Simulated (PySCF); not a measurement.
[PySCF 2.14: GIAO PBE0/pcSseg-1 shieldings; geometry from PBE0-D3(BJ)/def2-SVP; relativity neglected; no solvent; one averaged value for each set of equivalent atoms; one conformer]

Scale: ¹H and ¹³C vs TMS (reference shieldings calculated alike). Carbons bonded to boron are broad in practice. Shifts are as computed. Against solution values, carbons near 30 ppm lie about +2 ppm off and those near 130 ppm about +5 ppm. Of 1211 compounds with measured shifts, 218 miss one by over three times the rms of a fit or turn the order of signals round; such compounds aren't used in these exercises. OH and NH positions are gas-phase values without hydrogen bonding to other molecules.

Q: Order these molecules by the shift of their most shielded carbon-bound hydrogen, lowest δ first.
A. CCc1ccccc1N
B. C#CC#CC#C
C. OCCc1ccccc1

A: A (1.03 ppm, hydrogen on a methyl carbon), B (1.59 ppm, hydrogen on a terminal alkyne carbon), C (2.60 ppm, hydrogen on an sp3 CH2 on an aromatic ring).

Q: How many ¹³C and ¹H signals does each give (equivalence by symmetry and fast rotation, but not about amide C–N or C=N bonds)? `CCc1ccccc1N`, `[BH3-][P+]1(C)C=CCC=C1`, `C#CC#CC#C`, `OCCc1ccccc1`

A: CCc1ccccc1N: 8 C, 7 H; [BH3-][P+]1(C)C=CCC=C1: 4 C, 6 H; C#CC#CC#C: 3 C, 1 H; OCCc1ccccc1: 6 C, 6 H.

Run times: 4 timed runs behind this (PBE0/pcSseg-1 NMR shielding; inputs of 8 to 20 atoms) needed 6.7 to 65 s of wall time each, on one thread of Arm Neoverse N1 (where recorded). Some hosts were shared with other jobs, which can slow a run.
